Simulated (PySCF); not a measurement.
**Trend along the halogens: MI cations**

r²SCAN with double-zeta basis sets in PySCF, for the lowest determinant that a PBE0 search found; no spin–orbit coupling. De refers to high-spin ground-configuration atoms (the charge goes to the atom of lower measured ionisation energy or higher electron affinity, which is not always the lowest computed limit). A positive dipole points towards I; it is taken about the centre of mass and depends on that origin.

```
 M     basis  charged atom  state (unpaired electrons)  Re (Å)  ωe (cm⁻¹)  De (eV)  μ (D)
 F  def2-SVP            I+               doublet (π ↑)   1.890        692     2.60   2.09
Cl  def2-SVP            I+               doublet (π ↑)   2.288        419     2.60   0.31
Br  def2-SVP            I+               doublet (π ↑)   2.421        297     2.75   0.75
At  def2-SVP           At+               doublet (π ↑)   2.714        205      n/a   0.34
```

The shortest bond is that of IF⁺ (1.890 Å), the longest that of AtI⁺ (2.714 Å).

Down a group the atoms grow and get heavier, so bonds lengthen and wavenumbers fall; this series shows no clear exception.

These are scalar-relativistic numbers at best; spin–orbit coupling would shift them, the dissociation energy most. For an ion De counts to the pair picked by the measured ionisation energies or electron affinities, which need not be the lowest pair at this level. States were picked by a PBE0 search and need not be the measured ground states.
